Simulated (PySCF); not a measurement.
Intended: H3S (SMILES [SH3+]), charge +1, singlet, at a GFN2-xTB geometry, PBE/def2-SVP (PySCF).

Here is a job for PySCF.
```python
from pyscf import gto, scf, dft

mol = gto.Mole()
mol.atom = '''
S 
H  1 1.355193
H  1 1.355193 2 93.723638
H  1 1.355193 3 93.723638 2 93.982666
'''
mol.basis = 'def2-svp'
mol.charge = 1
mol.spin = 0
mol.verbose = 4
mol.build()

mf = dft.RKS(mol)
mf.xc = 'pbe'
mf.kernel
print('E =', mf.e_tot)
```

It wrote (shortened):

```
PySCF version 2.14.0

[INPUT] verbose = 4
[INPUT] num. atoms = 4
[INPUT] num. electrons = 18
[INPUT] charge = 1
[INPUT] spin (= nelec alpha-beta = 2S) = 0
[INPUT] symmetry False subgroup None
[INPUT] Mole.unit = angstrom
[INPUT] Symbol           X                Y                Z      unit          X                Y                Z       unit  Magmom
[INPUT]  1 S      0.000000000000   0.000000000000   0.000000000000 AA    0.000000000000   0.000000000000   0.000000000000 Bohr   0.0
[INPUT]  2 H      1.355193000000   0.000000000000   0.000000000000 AA    2.560943615928   0.000000000000   0.000000000000 Bohr   0.0
[INPUT]  3 H     -0.088011659265   0.000000000000   1.352332065390 AA   -0.166317931780   0.000000000000   2.555537233055 Bohr   0.0
[INPUT]  4 H     -0.088011664913  -1.349066330056  -0.093925774940 AA   -0.166317942453  -2.549365887677  -0.177493990674 Bohr   0.0

nuclear repulsion = 19.5457720577658
number of shells = 17
number of NR pGTOs = 57
number of NR cGTOs = 33
basis = def2-svp
ecp = {}
E = 0
```

**Question.** What went wrong, and how is it mended?

**Answer.** mf.kernel was named but not called. No SCF is run; the script ends without an error and prints an energy of 0. Mend: mf.kernel().
```diff
 mf.xc = 'pbe'
-mf.kernel
-print('E =', mf.e_tot)
+mf.kernel()
+mf.analyze()
```
The mended run converges to -399.36394 Eh.
